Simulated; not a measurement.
Question: Species: Th. Configuration: [Rn] 6d2 7s2 (the NIST ground configuration). Calculated with a radial shooting solver on a logarithmic mesh with Libxc functionals: scalar-relativistic Kohn-Sham, PW91, spin-polarised, spherical densities, point nucleus; open shells are filled with parallel spins first (spin-orbit coupling, left out, can overturn this in heavy ions). Some entries of the table are withheld. Estimate them.

| orbital | occ. | eigenvalue (hartree) | r(max) (bohr) |
|---|---|---|---|
| 1s down | 1 | -4045.062 | 0.008437 |
| 1s up | 1 | -4045.061 | 0.008437 |
| 2s up | 1 | -750.0856 | 0.04991 |
| 2s down | 1 | -750.0847 | 0.04991 |
| 2p up | 3 | -627.3834 | 0.04243 |
| 2p down | 3 | -627.3826 | 0.04243 |
| 3s up | 1 | -187.9918 | 0.1411 |
| 3s down | 1 | -187.9914 | 0.1411 |
| 3p up | 3 | -153.7522 | 0.1434 |
| 3p down | 3 | -153.7518 | 0.1434 |
| 3d up | 5 | -123.1263 | 0.1171 |
| 3d down | 5 | -123.1256 | 0.1171 |
| 4s up | 1 | -47.26295 | 0.3148 |
| 4s down | 1 | -47.26212 | 0.3148 |
| 4p up | 3 | -36.07402 | 0.3355 |
| 4p down | 3 | -36.07324 | 0.3355 |
| 4d up | 5 | -24.49883 | 0.3390 |
| 4d down | 5 | -24.49790 | 0.3390 |
| 4f up | 7 | -12.10599 | 0.2962 |
| 4f down | 7 | -12.10497 | 0.2962 |
| 5s up | 1 | -10.41077 | 0.6594 |
| 5s down | 1 | -10.40780 | 0.6594 |
| 5p up | 3 | -7.00259 | 0.7325 |
| 5p down | 3 | -6.99983 | 0.7326 |
| 5d up | 5 | -3.33941 | 0.8340 |
| 5d down | 5 | -3.33683 | 0.8341 |
| 6s up | 1 | (1) | 1.412 |
| 6s down | 1 | (2) | 1.409 |
| 6p up | 3 | -0.86717 | 1.681 |
| 6p down | 3 | -0.84317 | 1.672 |
| 7s up | 1 | -0.17453 | 3.489 |
| 7s down | 1 | -0.14710 | 3.553 |
| 6d up | 2 | -0.12803 | 2.434 |
| 6d down | 0 | -0.09475 | 2.423 |

Answer: 
(1) 6s up eigenvalue (hartree): -1.69168
(2) 6s down eigenvalue (hartree): -1.67873

Time and hardware: the calculation behind this took 0.39 s of wall time on one thread (processor not recorded).
